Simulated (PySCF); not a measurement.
O2, charge -1, doublet, at a GFN2-xTB geometry (a state made from the parent by changing its charge; the spin is typed, not shown lowest).

PySCF was given this input:
```python
from pyscf import gto, scf

mol = gto.M(
    atom='''
O    -0.00000000   -0.00000000   -0.67067238
O     0.00000000    0.00000000    0.67067238
''',
    basis='def2-sv(p)',
    charge=-1,
    spin=1,
    verbose=4,
)

mf = scf.UHF(mol)
mf.kernel()
```

Task: What does this run give for the nuclear repulsion energy, HOMO energy, total energy, <S^2>, Mulliken (on the basis functions themselves) charges in atom order?

Result: 
```
Property                                                                         Value
------------------------------------------------------------------  ------------------
nuclear repulsion energy                                                    25.2488 Eh
HOMO energy                                                                   -1.34 eV
total energy                                                            -149.437357 Ha
<S^2>                                                                            0.765
Mulliken (on the basis functions themselves) charges in atom order  O1 -0.50, O2 -0.50
```

These values belong to the state on which the SCF converged, which isn't shown to be the lowest.
